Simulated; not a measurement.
Species: Rf35+. Configuration: [Kr] 4d10 4f14 5s1 5p6 5d(3/2: 2, 5/2: 0) (not the ground configuration). All-electron calculation, Dirac Kohn-Sham, BLYP, spin-unpolarised, spherical densities, finite nucleus; Fermi nuclear charge, rms radius 5.95 fm (estimated from 0.836 A^(1/3) + 0.57 fm). Program: a radial shooting solver on a logarithmic mesh with Libxc functionals.

Unscreened Slater integrals over Kohn-Sham orbitals (cm^-1). Large and small components are both included. Empty in this configuration: 5d5/2.

F0(5d3/2,5d3/2): 340110
F2(5d3/2,5d3/2): 178920
F0(5d3/2,5p3/2): 344620
F2(5d3/2,5p3/2): 182400
G1(5d3/2,5p3/2): 231150
G3(5d3/2,5p3/2): 148270
F0(5d3/2,5p1/2): 361650
G1(5d3/2,5p1/2): 222560
F0(5d3/2,5s1/2): 363500
G2(5d3/2,5s1/2): 172010
F0(5d3/2,5d5/2): 335630
F2(5d3/2,5d5/2): 176440
G2(5d3/2,5d5/2): 175410
G4(5d3/2,5d5/2): 121820
F0(5p3/2,5p3/2): 349570
F2(5p3/2,5p3/2): 187000
F0(5p3/2,5p1/2): 367470
G2(5p3/2,5p1/2): 177220
F0(5p3/2,5s1/2): 369450
G1(5p3/2,5s1/2): 228090
F0(5p3/2,5d5/2): 339920
F2(5p3/2,5d5/2): 179510
G1(5p3/2,5d5/2): 227650
G3(5p3/2,5d5/2): 145630
F0(5p1/2,5p1/2): 390630
F0(5p1/2,5s1/2): 393090
G1(5p1/2,5s1/2): 269850
F0(5p1/2,5d5/2): 355850
G3(5p1/2,5d5/2): 133200
F0(5s1/2,5s1/2): 395670
F0(5s1/2,5d5/2): 357590
G2(5s1/2,5d5/2): 160700
F0(5d5/2,5d5/2): 331410
F2(5d5/2,5d5/2): 174520
F4(5d5/2,5d5/2): 121140

Time and hardware: the run behind this took 0.19 s on one thread (processor not recorded).
